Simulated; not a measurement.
Results of a calculation; reference values are marked as such.
Pu II, configuration [Rn] 5f6 7s1 (the NIST ground configuration).

Level of theory: Dirac Kohn-Sham, OLYP, spin-unpolarised, spherical densities, finite nucleus; open shells fill j = l - 1/2 first; Fermi nuclear charge, rms radius 5.8948 fm (a radial shooting solver on a logarithmic mesh with Libxc functionals).

Energy parts (hartree):
| part | energy |
|---|---|
| total | -29679.0237 |
| kinetic | 36714.5527 |
| electron-nucleus | -76919.9770 |
| Hartree | 11034.1919 |
| exchange-correlation | -507.7913 |

Orbitals (lengths in bohr, moments of r in powers of bohr; r(max) is where P^2 peaks; r(90%) holds 90 % of the orbital's charge):
| orbital | occ. | eigenvalue (hartree) | <r^2> | r(90%) | r(max) |
|---|---|---|---|---|---|
| 1s1/2 | 2 | -4478.399 | 0.0002466 | 0.0246 | 0.007819 |
| 2s1/2 | 2 | -843.8004 | 0.003618 | 0.0867 | 0.04700 |
| 2p1/2 | 2 | -815.2800 | 0.002477 | 0.0749 | 0.03331 |
| 2p3/2 | 4 | -658.7401 | 0.003639 | 0.0888 | 0.04251 |
| 3s1/2 | 2 | -214.6523 | 0.02341 | 0.211 | 0.1328 |
| 3p1/2 | 2 | -201.4467 | 0.02096 | 0.202 | 0.1227 |
| 3p3/2 | 4 | -165.1646 | 0.02704 | 0.228 | 0.1409 |
| 3d3/2 | 4 | -144.0561 | 0.02023 | 0.204 | 0.1081 |
| 3d5/2 | 6 | -136.7722 | 0.02184 | 0.211 | 0.1129 |
| 4s1/2 | 2 | -55.48034 | 0.1080 | 0.443 | 0.2951 |
| 4p1/2 | 2 | -49.44696 | 0.1073 | 0.445 | 0.2906 |
| 4p3/2 | 4 | -39.87469 | 0.1343 | 0.497 | 0.3258 |
| 4d3/2 | 4 | -30.21805 | 0.1329 | 0.503 | 0.3131 |
| 4d5/2 | 6 | -28.46661 | 0.1414 | 0.518 | 0.3231 |
| 4f5/2 | 6 | -15.74756 | 0.1332 | 0.522 | 0.2731 |
| 4f7/2 | 8 | -15.28193 | 0.1373 | 0.530 | 0.2775 |
| 5s1/2 | 2 | -12.52643 | 0.4580 | 0.903 | 0.6095 |
| 5p1/2 | 2 | -10.13604 | 0.4948 | 0.944 | 0.6254 |
| 5p3/2 | 4 | -7.80896 | 0.6204 | 1.06 | 0.6977 |
| 5d3/2 | 4 | -4.29398 | 0.7789 | 1.20 | 0.7498 |
| 5d5/2 | 6 | -3.94789 | 0.8331 | 1.25 | 0.7734 |
| 6s1/2 | 2 | -2.00524 | 2.259 | 2.02 | 1.298 |
| 6p1/2 | 2 | -1.31763 | 2.850 | 2.30 | 1.416 |
| 6p3/2 | 4 | -0.95381 | 3.833 | 2.67 | 1.621 |
| 7s1/2 | 1 | -0.31154 | 16.84 | 5.65 | 3.336 |
| 5f5/2 | 6 | -0.30282 | 2.436 | 2.28 | 0.9831 |
| 5f7/2 | 0 | -0.26528 | 2.675 | 2.40 | 1.004 |

The highest occupied level is 5f5/2 at -8.240 eV. The electron density at the nucleus is 7.249e+06 e/bohr^3.

Run time: the calculation behind this took 0.22 s on one thread (processor not recorded).
